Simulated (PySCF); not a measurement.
Isomers of C7H12SSi, one GFN2-xTB conformer each. Single-point energies are computed at PBE0/pcSseg-1 (PySCF, gas phase, no added dispersion term), electronic only.

| SMILES | GFN2-xTB relative energy (kJ/mol) |
| --- | --- |
| C=C[C@@H]1C[C@@]12C[C@H]2S[SiH3] | 72.0 |
| CC(C)[SiH2]c1cccs1 | 1.0 |
| C#C[SiH2]C/C(C)=C/SC | 209.6 |
| C#C[C@](C)([SiH2]C)C(C)=S | 165.0 |
| CCC[SiH2]c1cccs1 | 0.0 |
| C#C/C(CC)=C(/C)S[SiH3] | 75.3 |

Conformers: `[CH2:1]=[CH:2][C@@H:3]1[CH2:4][C@@:5]12[CH2:6][C@H:7]2[S:8][SiH3:9]` with C1–C2–C3–C4 -144°, C6–C7–S8–Si9 -75°; `[CH3:1][CH:2]([CH3:3])[SiH2:4][c:5]1[cH:6][cH:7][cH:8][s:9]1` with C1–C2–Si4–C5 -59°, C2–Si4–C5–C6 107°; `[CH:1]#[C:2][SiH2:3][CH2:4]/[C:5]([CH3:6])=[CH:7]/[S:8][CH3:9]` with C2–Si3–C4–C5 -61°, Si3–C4–C5–C6 -84°, C5–C7–S8–C9 -168°; `[CH:1]#[C:2][C@:3]([CH3:4])([SiH2:5][CH3:6])[C:7]([CH3:8])=[S:9]` with C2–C3–Si5–C6 58°, C2–C3–C7–C8 24°; `[CH3:1][CH2:2][CH2:3][SiH2:4][c:5]1[cH:6][cH:7][cH:8][s:9]1` with C1–C2–C3–Si4 -62°, C2–C3–Si4–C5 -166°, C3–Si4–C5–C6 -133°; `[CH:1]#[C:2]/[C:3]([CH2:4][CH3:5])=[C:6](/[CH3:7])[S:8][SiH3:9]` with C2–C3–C4–C5 -88°, C3–C6–S8–Si9 -82°.

**Question.** What does PBE0/pcSseg-1 give for the same structures?

**Answer.** 
```json
{"SMILES": "CCC[SiH2]c1cccs1", "PBE0/pcSseg-1 E (Eh)": "-960.99330", "PBE0/pcSseg-1 (kJ/mol)": "0.0", "GFN2-xTB (kJ/mol)": "0.0", "point group": "C1"}
{"SMILES": "CC(C)[SiH2]c1cccs1", "PBE0/pcSseg-1 E (Eh)": "-960.99301", "PBE0/pcSseg-1 (kJ/mol)": "0.8", "GFN2-xTB (kJ/mol)": "1.0", "point group": "C1"}
{"SMILES": "C#C/C(CC)=C(/C)S[SiH3]", "PBE0/pcSseg-1 E (Eh)": "-960.91817", "PBE0/pcSseg-1 (kJ/mol)": "197.3", "GFN2-xTB (kJ/mol)": "75.3", "point group": "C1"}
{"SMILES": "C=C[C@@H]1C[C@@]12C[C@H]2S[SiH3]", "PBE0/pcSseg-1 E (Eh)": "-960.91655", "PBE0/pcSseg-1 (kJ/mol)": "201.5", "GFN2-xTB (kJ/mol)": "72.0", "point group": "C1"}
{"SMILES": "C#C[C@](C)([SiH2]C)C(C)=S", "PBE0/pcSseg-1 E (Eh)": "-960.91337", "PBE0/pcSseg-1 (kJ/mol)": "209.9", "GFN2-xTB (kJ/mol)": "165.0", "point group": "C1"}
{"SMILES": "C#C[SiH2]C/C(C)=C/SC", "PBE0/pcSseg-1 E (Eh)": "-960.90982", "PBE0/pcSseg-1 (kJ/mol)": "219.2", "GFN2-xTB (kJ/mol)": "209.6", "point group": "C1"}
```

Both levels put the same isomer lowest; measured from each level's own lowest isomer, the values differ by up to 129.5 kJ/mol (C=C[C@@H]1C[C@@]12C[C@H]2S[SiH3]: 72.0 against 201.5). As drawn, the lowest has an aromatic ring, which the highest lacks; the highest has a C≡C bond and a C=C bond outside aromatic rings, which the lowest lacks. Neighbours about 10 kJ/mol apart or less (CCC[SiH2]c1cccs1 and CC(C)[SiH2]c1cccs1; C#C/C(CC)=C(/C)S[SiH3] and C=C[C@@H]1C[C@@]12C[C@H]2S[SiH3]; C=C[C@@H]1C[C@@]12C[C@H]2S[SiH3] and C#C[C@](C)([SiH2]C)C(C)=S; C#C[C@](C)([SiH2]C)C(C)=S and C#C[SiH2]C/C(C)=C/SC) can change places with a better method, another conformer or zero-point energy.

**Question.** Which frontier levels, dipoles and rotational constants go with these structures?

**Answer.** 
```tsv
SMILES	HOMO (eV, PBE0/pcSseg-1)	LUMO (eV)	dipole (D)	A, B, C (MHz)
CCC[SiH2]c1cccs1	-6.89	-0.65	0.54	3296, 540.0, 486.3
CC(C)[SiH2]c1cccs1	-6.89	-0.70	0.75	2532, 628.7, 605.8
C#C/C(CC)=C(/C)S[SiH3]	-6.62	-0.92	1.78	1678, 808.7, 642.7
C=C[C@@H]1C[C@@]12C[C@H]2S[SiH3]	-6.71	0.24	1.87	2074, 679.9, 552.6
C#C[C@](C)([SiH2]C)C(C)=S	-6.20	-1.88	3.00	1512, 919.7, 757.2
C#C[SiH2]C/C(C)=C/SC	-5.66	-0.03	1.39	1592, 670.8, 522.6
```

Cost: 6 timed runs behind this (PBE0/pcSseg-1 NMR shielding; inputs of 21 atoms) took 84 s to 2 min of wall time each (median 1.7 min), on one thread of various Arm Neoverse and Intel Xeon processors. The hosts were shared, so the times are rough.
